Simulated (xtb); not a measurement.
The xtb input:
```
$ xtb mol.xyz --gfn 2 --uhf 2 --opt vtight --json

# file mol.xyz
2

P      0.05908524    -0.05018973    -0.72531400
H     -0.08717871    -0.02900437     0.67545428
```

Problem. What does this run give for the dipole moment, total energy at the end of the optimisation?

Solution. 
The dipole moment is 1.16 D and the total energy at the end of the optimisation comes out as -2.9238 Eh.
